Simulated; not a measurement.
Consider the formal exchange of groups at a B–Sn bond: `C[B](C)[SnH3]` + BH₃ → `BB(C)C` + `[SnH4]`.

Program: an electronic-structure code. Geometries: PBE0-D4/def2-TZVP. ΔE: electronic, gas phase. CBS: MP2 limit from def2 TZ/QZ plus the TZ coupled-cluster correction, frozen cores. This one scheme is used for every species. Functionals use def2-TZVPP. Elements past krypton have def2 core potentials. For Sn outer-core shells are correlated without core-valence functions, which leaves a few kJ/mol of doubt a bond.

```csv
species,r2SCAN energy (Eh)
`C[B](C)[SnH3]`,-320.79778
BH₃,-26.58636
`BB(C)C`,-130.64512
`[SnH4]`,-216.74226
```

(1) Work out ΔE.

Largest T1 diagnostic among the species: 0.013.

## Answers

(1) ΔE = (-130.64512) + (-216.74226) − (-320.79778) − (-26.58636) = -0.00324 Eh = -2.0 kcal/mol. CCSD(T)/CBS gives +2.1 kcal/mol.

The D4 term adds +1.2 kcal/mol with B3LYP and +0.7 kcal/mol with PBE0; it sums over pairs of atoms, weighted by their polarisabilities, and B3LYP, whose exchange is more repulsive, gets the larger term. In def2-TZVPP, CCSD(T) changes the Hartree–Fock value by +1.7 kcal/mol (the triples alone add +0.3 kcal/mol) and MP2 changes it by +3.6 kcal/mol.

B3LYP here is the variant with VWN-RPA as its local correlation; programs differ in this.

Wall-clock times of runs on species here (4 to 13 atoms): PBE0-D4/def2-TZVPP single point (4 runs), 0.45 to 2.7 s each; CCSD(T)/def2-TZVPP single point (4 runs), 0.85 s to 5.7 min each. They ran on 2 to 4 threads of AMD EPYC 7R13 or Arm Neoverse V2 (where recorded). Some hosts were shared, so the times are rough. The program was a development build.
